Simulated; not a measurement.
The numbers below are computed, except where a source is named.
The samarium ion Sm2+, 60 electrons, occupied as [Xe] 4f6. Level of theory: scalar-relativistic Kohn-Sham, B86b exchange with PBE correlation, spin-polarised, spherical densities, finite nucleus; open shells are filled with parallel spins first (spin-orbit coupling, left out, can overturn this in heavy ions); Fermi nuclear charge, rms radius 5.0819 fm (a radial shooting solver on a logarithmic mesh with Libxc functionals).

Normalised radial functions P(r) = r R(r), r in bohr:

r,4d up,5s down
0.001726,0.0000,0.0603
0.002009,0.0001,0.0677
0.00232,0.0001,0.0754
0.002701,0.0001,0.0840
0.003145,0.0002,0.0932
0.003661,0.0003,0.1028
0.004262,0.0004,0.1127
0.004961,0.0006,0.1225
0.005776,0.0009,0.1319
0.006724,0.0014,0.1403
0.007828,0.0021,0.1470
0.009113,0.0032,0.1513
0.01061,0.0048,0.1520
0.01235,0.0072,0.1480
0.01426,0.0106,0.1387
0.0166,0.0157,0.1218
0.01933,0.0232,0.0966
0.0225,0.0340,0.0623
0.0262,0.0494,0.0188
0.0305,0.0709,-0.0326
0.03551,0.1005,-0.0892
0.04133,0.1402,-0.1463
0.04812,0.1924,-0.1970
0.05602,0.2587,-0.2324
0.06521,0.3396,-0.2427
0.07592,0.4335,-0.2189
0.08838,0.5355,-0.1555
0.1021,0.6311,-0.0601
0.1188,0.7167,0.0673
0.1383,0.7675,0.2004
0.161,0.7604,0.3077
0.1875,0.6734,0.3541
0.2183,0.4913,0.3121
0.2541,0.2134,0.1736
0.2958,-0.1409,-0.0397
0.3444,-0.5307,-0.2749
0.4009,-0.8988,-0.4597
0.4667,-1.1843,-0.5244
0.5433,-1.3383,-0.4281
0.6325,-1.3417,-0.1787
0.7305,-1.2205,0.1479
0.8504,-1.0027,0.5065
0.99,-0.7470,0.7967
1.152,-0.5034,0.9612
1.342,-0.3051,0.9819
1.562,-0.1648,0.8774
1.818,-0.0783,0.6939
2.117,-0.0322,0.4869
2.464,-0.0112,0.3021
2.869,-0.0032,0.1644
3.34,-0.0008,0.0774
3.888,-0.0001,0.0309
4.49,0.0000,0.0109
5.227,0.0000,0.0029
6.086,0.0000,0.0006
7.085,0.0000,0.0001
8.248,0.0000,0.0000
9.601,0.0000,0.0000
11.18,0.0000,0.0000

4d up: eigenvalue -143.46 eV, 1 radial node at r = 0.279 bohr, <r> = 0.671 bohr, 90 % of the charge inside 1.01 bohr. 5s down: eigenvalue -54.881 eV, 4 radial nodes at r = 0.0278, 0.110, 0.288, 0.686 bohr, <r> = 1.42 bohr, 90 % of the charge inside 2.05 bohr.

Run time: the run behind this took 0.24 s (wall time) on one thread (processor not recorded).
